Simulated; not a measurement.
All-electron atom: Ac IV in [Rn]. Method: scalar-relativistic Kohn-Sham, LDA (Slater exchange, Perdew-Wang correlation), spin-polarised, spherical densities, finite nucleus; Fermi nuclear charge, rms radius 5.6697 fm; computed with a radial shooting solver on a logarithmic mesh with Libxc functionals.

Radial electron density D(r) = 4 pi r^2 rho(r):

| r (bohr) | D(r) (e/bohr) |
|---|---|
| 0.0005645 | 8.341 |
| 0.000759 | 12.69 |
| 0.00102 | 19.03 |
| 0.001361 | 27.77 |
| 0.00183 | 40.06 |
| 0.00246 | 56.09 |
| 0.003308 | 75.50 |
| 0.004447 | 96.43 |
| 0.005979 | 115.0 |
| 0.007975 | 125.9 |
| 0.01072 | 125.6 |
| 0.01441 | 116.7 |
| 0.01938 | 112.6 |
| 0.02606 | 129.0 |
| 0.03503 | 160.5 |
| 0.04672 | 172.4 |
| 0.06282 | 149.4 |
| 0.08446 | 138.2 |
| 0.1136 | 162.6 |
| 0.1527 | 146.2 |
| 0.2053 | 100.8 |
| 0.2738 | 111.7 |
| 0.3681 | 103.1 |
| 0.4948 | 53.63 |
| 0.6653 | 36.11 |
| 0.8945 | 26.30 |
| 1.193 | 13.60 |
| 1.604 | 8.137 |
| 2.157 | 4.212 |
| 2.899 | 1.064 |
| 3.898 | 0.09987 |
| 5.241 | 0.002622 |

D(r) has 4 maxima, at r = 0.00914, 0.0445, 0.124, 0.309 bohr, and minima at 0.0182, 0.0786, 0.221 bohr, inside which lie 1.85, 10.90, 30.15 electrons.

Cost: the calculation behind this needed 0.38 s on one thread (processor not recorded).
